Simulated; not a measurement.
Effect of the nuclear size on the nobelium ion No3+, [Rn] 5f13. All-electron calculation, Dirac Kohn-Sham, LDA (Slater exchange, Perdew-Wang correlation), spin-unpolarised, spherical densities, finite nucleus; open shells are shared between the two j in proportion to 2j + 1; Fermi nuclear charge, rms radius 5.9 fm. Program: a radial shooting solver on a logarithmic mesh with Libxc functionals. The rms radius is varied about that value; shifts are against it.

| rms radius (fm) | total energy shift (eV) | density at nucleus (e/bohr^3) | 1s1/2 shift (meV) | 2s1/2 shift (meV) | 5p1/2 shift (meV) | 6s1/2 shift (meV) | 6p1/2 shift (meV) | 5f7/2 shift (meV) | 7s1/2 (empty) shift (meV) |
|---|---|---|---|---|---|---|---|---|---|
| 5.0613 | -258 | 1.612e+07 | -96400 | -18200 | -37.5 | -69.5 | -5.92 | 5.11 | -11.5 |
| 5.4034 | -154 | 1.538e+07 | -57500 | -10900 | -22.4 | -41.4 | -3.54 | 3.05 | -6.84 |
| 5.8989 | 0 | 1.443e+07 | 0.000 | 0.000 | 0.000 | 0.000 | 0.000 | 0.000 | 0.000 |
| 6.3118 | 131 | 1.373e+07 | 49000 | 9240 | 19.2 | 35.2 | 3.02 | -2.60 | 5.82 |
| 6.5183 | 198 | 1.341e+07 | 73900 | 13900 | 28.9 | 53.1 | 4.56 | -3.92 | 8.76 |

Slopes of the eigenvalues against <r^2> in GHz/fm^2, as finite differences over the two radii next to the reference (eigenvalue slopes, not the field-shift constants of lines): 1s1/2 2420000, 2s1/2 457000, 5p1/2 945, 6s1/2 1740, 6p1/2 149, 5f7/2 -128, 7s1/2 (empty) 287.

Cost: 5 timed runs behind this took 0.23 to 0.24 s of wall time each (median 0.23 s), on one thread (processor not recorded).
